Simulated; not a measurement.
Relaxation of C$_{4}$H$_{12}$FGa (18 atoms, charge 0, multiplicity 1), to a largest force component of 0.03 eV/Å in at most 50 steps.

Computed with an electronic-structure code, RKS PBE/def2-SVP.

```xyz
18
Properties=species:S:1:pos:R:3:forces:R:3
Ga -0.022 -0.583 -0.476 0.04 1.34 -0.67
C 0.083 -0.281 2.695 0.08 0.00 0.29
H -0.771 -0.521 3.361 0.01 0.01 0.00
H 1.009 -0.599 3.223 -0.08 0.03 -0.04
C 0.121 1.209 2.358 -0.08 0.11 0.01
H 0.220 1.825 3.279 -0.01 -0.06 -0.09
H 0.980 1.472 1.705 -0.02 0.00 0.01
H -0.806 1.549 1.842 0.11 -0.05 0.07
C 1.823 -0.007 -0.871 0.11 0.06 0.01
H 2.342 -0.820 -1.424 -0.04 0.09 0.04
H 1.854 0.926 -1.474 0.01 -0.12 0.07
H 2.382 0.164 0.077 -0.08 -0.04 -0.13
C -1.803 0.205 -0.799 -0.02 0.01 0.02
H -2.593 -0.456 -0.388 0.04 0.03 -0.02
H -1.897 1.212 -0.344 0.01 -0.05 -0.04
H -1.965 0.315 -1.892 0.00 -0.01 0.04
F -0.101 -2.224 0.115 -0.07 -1.42 0.34
H -0.016 -0.970 1.826 0.00 0.07 0.09
```

Where does it end, and by what steps?

The run converged. The force dipped under the threshold on the way, but the program's further checks kept it going. After 18 steps the energy has fallen by 0.146 eV; H15 moved furthest, 0.85 Å.

| step | energy less start (eV) | largest force component (eV/Å) | accepted |
| --- | --- | --- | --- |
| 0 | 0.0000 | 1.422 | yes |
| 1 | -0.0838 | 0.552 | yes |
| 2 | -0.0978 | 0.217 | yes |
| 3 | -0.1049 | 0.170 | yes |
| 4 | -0.1117 | 0.154 | yes |
| 5 | -0.1167 | 0.243 | yes |
| 6 | -0.1271 | 0.153 | yes |
| 7 | -0.1369 | 0.110 | yes |
| 8 | -0.1391 | 0.194 | yes |
| 9 | -0.1421 | 0.058 | yes |
| 10 | -0.1423 | 0.096 | yes |
| 11 | -0.1438 | 0.018 | yes |
| 12 | -0.1443 | 0.032 | yes |
| 13 | -0.1447 | 0.082 | yes |
| 14 | -0.1452 | 0.053 | yes |
| 15 | -0.1458 | 0.025 | yes |
| 16 | -0.1459 | 0.093 | yes |
| 17 | -0.1462 | 0.038 | yes |
| 18 | -0.1464 | 0.008 | yes |

```xyz
18
Properties=species:S:1:pos:R:3
Ga 0.003 -0.358 -0.614
C 0.098 -0.340 3.246
H -0.747 -0.357 3.964
H 1.035 -0.389 3.837
C 0.056 0.911 2.369
H 0.120 1.850 2.957
H 0.909 0.938 1.654
H -0.888 0.971 1.784
C 1.849 0.113 -1.111
H 2.118 -0.450 -2.030
H 1.971 1.193 -1.318
H 2.549 -0.194 -0.310
C -1.785 0.331 -1.063
H -2.518 0.014 -0.297
H -1.797 1.435 -1.157
H -2.098 -0.101 -2.036
F -0.074 -1.899 0.314
H 0.037 -1.254 2.623
```

Whether the end is a true minimum wasn't checked by a vibrational analysis.

Time of the run: 37 s on 4 threads of Arm Neoverse V2, on a shared host, peak memory 0.24 GiB.
